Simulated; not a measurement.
Reactions of BrCdH3OSi, SMILES `[SiH3][O][Cd][Br]`.

Computed with an electronic-structure code on PBE0-D4/def2-TZVP structures; ΔE is electronic, products minus reactants. CCSD(T)/CBS is the MP2 limit (def2-TZVPP, def2-QZVPP) plus CCSD(T) − MP2 in def2-TZVPP, frozen cores. Functionals use def2-TZVPP. Elements past krypton have def2 core potentials. For Br, Cd, Ga, Sn outer-core shells are correlated without core-valence functions, which leaves a few kJ/mol of doubt a bond. Scalar relativity is left out up to krypton. One conformer a species, not always the lowest.

```tsv
reaction	r2SCAN-D4 (kJ/mol)	CCSD(T)/CBS(def2) (kJ/mol)
`[SiH3][O][Cd][Br]` + `CO[SiH](O)Br` → `CO[SiH](Br)O[SiH3]` + `[OH][Cd][Br]`	3	1
`[SiH3][O][Cd][Br]` + `C[O][SnH]([OH])[Cl]` → `C[O][SnH]([Cl])[O][SiH3]` + `[OH][Cd][Br]`	1	-1
`[SiH3][O][Cd][Br]` + `CN[SiH2]F` → `CN([SiH3])[SiH2]F` + `[OH][Cd][Br]`	55	55
`[SiH3][O][Cd][Br]` + `[OH][Sn][O][SiH3]` → `[SiH3][O][Sn][O][SiH3]` + `[OH][Cd][Br]`	3	1
`[SiH3][O][Cd][Br]` + `[CH2]1[CH2][GaH]1` → `[SiH3][Ga]1[CH2][CH2]1` + `[OH][Cd][Br]`	21	30
```

Largest T1 diagnostic: 0.016, for `[OH][Sn][O][SiH3]`.

Wall-clock times of runs on species here: PBE0-D4/def2-TZVP vibrational analysis (6 runs), 39 s to 3.2 min each. They ran on 2 to 4 threads of various AMD EPYC and Arm Neoverse processors (where recorded), plus one NVIDIA H100 GPU for one of the runs. Some shared hosts and GPUs; development build.
